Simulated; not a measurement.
Reactions of C3H5NSe (`[SeH]C1CC=N1`).

Gas-phase electronic energies from the program, PBE0-D4/def2-TZVP geometries. CBS: MP2 limit from def2 TZ/QZ plus the TZ coupled-cluster correction, frozen cores. This one scheme is used for every species, atoms too. DFT in def2-TZVPP. No spin–orbit coupling; open shells (•) take unrestricted orbitals. Spin–orbit coupling would lower the free atoms: a little for C; clearly for Se. Bonds to Se are less sure, by a few kJ/mol each and by 10 to 20 or more in all where they break to atoms, as the def2 sets lack core-valence functions. Scalar relativity is left out up to krypton. One conformer a species, not always the lowest. Close contacts that the SMILES don't draw, and that count in the energies: Se···B 2.35 Å in `CBC[SeH]`.

| reaction | ωB97X-V (eV) | CCSD(T)/CBS(def2) (eV) |
| --- | --- | --- |
| `[SeH]C1CC=N1` → `CC([SeH])=C=N` | -0.20 | -0.22 |
| `[SeH]C1CC=N1` → `C=C[Se]C=N` | -0.16 | -0.29 |
| `[SeH]C1CC=N1` + `N[SiH2][AlH2]` → `N[SiH2][AlH][SeH]` + `C1=NCC1` | -1.72 | -1.77 |
| `[SeH]C1CC=N1` + `BC` → `BCC1CC=N1` + H₂Se | -0.11 | -0.08 |
| `[SeH]C1CC=N1` + `CBC` → `CBC[SeH]` + `C1=NCC1` | -0.10 | -0.15 |
| `[SeH]C1CC=N1` + `[OH][AlH][SiH3]` → `[OH][AlH][SiH2][SeH]` + `C1=NCC1` | -1.04 | -1.05 |
| `[SeH]C1CC=N1` + `CC[SiH3]` → `[SiH3]CC[SeH]` + `C1=NCC1` | 0.05 | 0.05 |
| `[SeH]C1CC=N1` → 3 C• + 5 H• + N• + Se• | 40.01 | 39.81 |
| `[SeH]C1CC=N1` → `C[Se]CC#N` | -1.16 | -1.26 |
| `[SeH]C1CC=N1` + `BCC[SiH3]` → `[SiH3]C[SeH]` + `BCC1CC=N1` | -0.21 | -0.18 |

Largest T1 diagnostic: 0.014, for `[OH][AlH][SiH3]`.

Wall times of runs on species here (3 to 14 atoms): PBE0-D4/def2-TZVPP single point (18 runs), 0.56 to 5 s each; wB97X-V/def2-TZVPP single point (18 runs), 1.3 to 12 s each; PBE0-D4/def2-TZVP vibrational analysis (11 runs), 4.5 s to 2.7 min each; CCSD(T)/def2-TZVPP single point (18 runs), 1.4 s to 16 min each. They ran on 2 to 4 threads of various AMD EPYC, Arm Neoverse and Intel Xeon processors (where recorded). Some hosts were shared, so the times are rough. The program was a development build.
